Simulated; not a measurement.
Final energies of SiH2Cl2 in kcal/mol relative to the state "singlet", each level at its own relaxed geometry (unnamed code in def2-TZVP; open shells unrestricted; singlets unrestricted at PBE, unrestricted at r2SCAN, unrestricted at B3LYP (VWN5), unrestricted at PBE0). A star marks a level that ends at another structure (bonds, symmetry or shape) than PBE0. Multiplicity 5 is not shown (unconverged, doubtful, dissociated or too high). These are local relaxations, not a global search.

The multiplicity alone is fixed; the levels may sit in different spatial states of the open shells.

The structure taken as zero, at PBE0/def2-TZVP:

```xyz
5

Si    -0.0035    -0.1402     0.0047
Cl     1.6970     0.9882     0.0053
Cl    -1.6487     1.0648    -0.0754
H     -0.0507    -0.9136     1.2602
H      0.0061    -0.9991    -1.1948
```
Charge 0, spin multiplicity 1.

| state | ends at PBE0 as | PBE | r2SCAN | B3LYP (VWN5) | PBE0 |
|---|---|---|---|---|---|
| triplet | bonds of the start, four-coordinate with largest angles of 145° and 106° (C1) | 91.5* | 95.0* | 98.4 | 98.4 |
| singlet | bonds of the start, tetrahedral (C2v) | 0.0 | 0.0 | 0.0 | 0.0 |

* triplet, PBE: same bonds, four-coordinate with largest angles of 143° and 104° (Cs); against PBE0: Cl–Si 2.19 against 2.09/2.34 Å; sorted bond angles differing by up to 20°, perhaps another electronic state.
* triplet, r2SCAN: same bonds, four-coordinate with largest angles of 142° and 105° (C1); against PBE0: Cl–Si 2.15/2.19 against 2.09/2.34 Å; sorted bond angles differing by up to 17°, perhaps another electronic state.
